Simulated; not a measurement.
Results of a calculation; reference values are marked as such.
Bh4+, configuration [Xe] 4f14 5d10 5f14 6p6 6d3 7s2 (not the ground configuration).

Code: a radial shooting solver on a logarithmic mesh with Libxc functionals. Model: scalar-relativistic Kohn-Sham, B86b exchange with PBE correlation, spin-polarised, spherical densities, point nucleus; open shells are filled with parallel spins first (spin-orbit coupling, left out, can overturn this in heavy ions).

Energy parts (eV):
| part | energy |
|---|---|
| total | -1130922.77 |
| kinetic | 1459746.59 |
| electron-nucleus | -2976117.11 |
| Hartree | 402495.86 |
| exchange-correlation | -17048.10 |

Orbitals (lengths in bohr, moments of r in powers of bohr; r(90%) holds 90 % of the orbital's charge):
orbital  occ.  eigenvalue (eV)  r(90%)       <r^4>      <r^2>
1s down     1        -170866.8  0.0201   8.161e-08  0.0001632
1s up       1        -170866.8  0.0201   8.161e-08  0.0001632
2s up       1        -34066.32  0.0704  0.00001027   0.002391
2s down     1        -34066.21  0.0704  0.00001027   0.002391
2p up       3        -26265.24  0.0725  0.00001161   0.002397
2p down     3        -26265.14  0.0725  0.00001161   0.002397
3s up       1        -9044.388   0.171   0.0003641    0.01549
3s down     1        -9044.348   0.171   0.0003641    0.01549
3p up       3        -6951.657   0.187   0.0005120    0.01808
3p down     3        -6951.616   0.187   0.0005120    0.01808
3d up       5        -5584.934   0.177   0.0004076    0.01533
3d down     5        -5584.855   0.177   0.0004076    0.01533
4s up       1        -2551.582   0.355    0.006887    0.06954
4s down     1        -2551.488   0.355    0.006887    0.06954
4p up       3        -1874.606   0.397     0.01076    0.08629
4p down     3        -1874.523   0.397     0.01076    0.08629
4d up       5        -1353.794   0.419     0.01311    0.09306
4d down     5        -1353.692   0.419     0.01311    0.09306
4f up       7        -851.7595   0.415     0.01239    0.08547
4f down     7        -851.6625   0.415     0.01239    0.08546
5s up       1        -669.1768   0.696      0.1043     0.2741
5s down     1        -668.9416   0.696      0.1043     0.2741
5p up       3        -447.8416   0.806      0.1865     0.3636
5p down     3        -447.6392   0.806      0.1864     0.3636
5d up       5        -262.7267   0.935      0.3329     0.4751
5d down     5        -262.5238   0.934      0.3316     0.4745
6p up       3         -95.7154    1.81       4.694      1.813
6p down     3         -93.8905    1.80       4.615      1.795
5f up       7         -92.3072    1.24       1.025     0.7718
5f down     7         -91.8229    1.23      0.9933     0.7621
6d up       3         -49.8402    2.46       15.80      3.252
6d down     0         -47.5861    2.49       16.48      3.298
7s up       1         -45.9303    3.13       42.37      5.534
7s down     1         -44.2107    3.18       45.10      5.699

The highest occupied level is 7s down at -44.211 eV. The configuration is held as typed, so some empty levels lie below it. Summed over all electrons, <r^2> = 53.13 bohr^2, which gives a Langevin (diamagnetic) susceptibility term of -42.1 x 10^-6 cm^3/mol.

Run time: the run behind this took 0.39 s of wall time on one thread (processor not recorded).
